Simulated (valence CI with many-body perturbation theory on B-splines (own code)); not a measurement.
# Questions on Sg XLII

Method: relativistic CI+MBPT: five valence electrons over a frozen Dirac-Fock core [Kr] 4d10 4f14, radial functions for each j: 9 s, 9 p, 8 d, 6 f, 3 g, 1 h, with the one-electron correlation potential Σ1 (screened to all orders), the two-electron term Σ2, the three-electron term Σ3, Breit, model QED; selected single and double excitations, second order for the rest (own B-spline code, finite nucleus).

No measured spectrum was set against this ion. As an estimate, large intervals hold to a few tenths of a per cent, small ones and those within an open d or f shell to about a per cent. The list stops below the first excitations out of the core. The start configuration was taken from a lighter ion of the sequence.

Levels are named by their leading jj configuration (3d3/2^4 stands for four electrons in 3d with j = 3/2), which in mixed levels can hold well under half, so a name can repeat and another be missing.

Rates and lifetimes use the calculated energies. Strong lines usually hold to 10 to 20 %, long lifetimes can be off by a factor of two.

Q: What is the ground level?

A: (5s^2 5p1/2^2 5p3/2) J=3/2, composition 49 % 5s²5p³ ²P° + 27 % 5s²5p³ ²D° + 24 % 5s²5p³ ⁴S°, g = 1.342.

Q: What is the ionisation energy?

A: 1581.8 eV.

Q: Name the longest-lived excited levels whose lifetime is computed, and their main decay.

A: (5s^2 5p1/2 5p3/2^2) J=5/2 at 182.30 eV lives 41.3 ns, mostly by E2 to (5s^2 5p1/2^2 5p3/2) J=3/2; (5s^2 5p1/2 5p3/2^2) J=1/2 at 187.85 eV lives 25.3 ns, mostly by M1 to (5s^2 5p1/2^2 5p3/2) J=3/2; (5s^2 5p1/2 5p3/2^2) J=3/2 at 178.20 eV lives 18.9 ns, mostly by M1 to (5s^2 5p1/2^2 5p3/2) J=3/2.

Q: Where does the other parity begin?

A: At (5s^2 5p1/2^2 5d3/2) J=3/2, 149.68 eV.

Q: Among levels below 312.95 eV, which E1 lines absorb most strongly from the ground level?

A: to (5s 5p1/2^2 5p3/2^2) J=3/2 at 4.278 nm, f = 0.582; to (5s^2 5p1/2^2 5d5/2) J=5/2 at 6.630 nm, f = 0.568; to (5s 5p1/2^2 5p3/2^2) J=5/2 at 4.478 nm, f = 0.198.

Q: How well does LS coupling describe the low levels?

A: Among the lowest 9 levels the leading LS term, summed over configurations, holds 63 % on average. For single configurations the figures are 62 % in LS and 98 % in jj coupling. Terms mix most in the J = 5/2 level at 187.00 eV, where the leading one holds 35 %.

Run time: the run behind this took 1.7 min (wall time) on one thread of Intel Xeon 6975P-C (Granite Rapids). The host was shared with other jobs, which can slow a run.
